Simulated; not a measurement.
**Which isomer of CHF2Ge− gives these data?**

These gas-phase data were calculated for one isomer of CHF2Ge− at r2SCAN-D4/def2-SVPD (harmonic, unscaled wavenumbers; equilibrium rotational constants with average atomic masses):

- rotational constants: 8.26, 3.266, 2.34 GHz
- all wavenumbers above 1500 cm⁻¹: 3035

Candidates:

(1) `F/[CH]=[Ge-]/[F]`, a singlet
(2) `F/[CH]=[Ge-]\[F]`, a singlet
(3) `[CH-]=[Ge]([F])[F]`, a singlet

**Question.** Which candidate do the data belong to? Where the bands don't settle it, estimate the moments of inertia from typical bond lengths.

**Answer.** Candidate (2). The rotational constants decide: (1) would give 12.51, 2.683, 2.209 GHz; (3) would give 7.8, 5.138, 3.098 GHz.

The same quantities for all candidates:

|  | rotational constants (GHz) | wavenumbers above 1500 cm⁻¹ | E above the lowest, r2SCAN-D4/def2-SVPD (kcal/mol) |
| --- | --- | --- | --- |
| (1) | 12.51, 2.683, 2.209 | 3063 | 0.4 |
| (2) | 8.26, 3.266, 2.34 | 3035 | 0.0 |
| (3) | 7.8, 5.138, 3.098 | 2931 | 12.5 |

Harmonic stretches to hydrogen usually lie a few per cent above observed fundamentals. Programs: an electronic-structure code.

Time and hardware: 6 timed runs behind this (inputs of 5 atoms) needed 14 to 48 s of wall time each (median 33 s), on 2 threads of Intel Xeon Platinum 8259CL (Skylake/Cascade Lake). The hosts were shared, so the times are rough. The program was a development build.
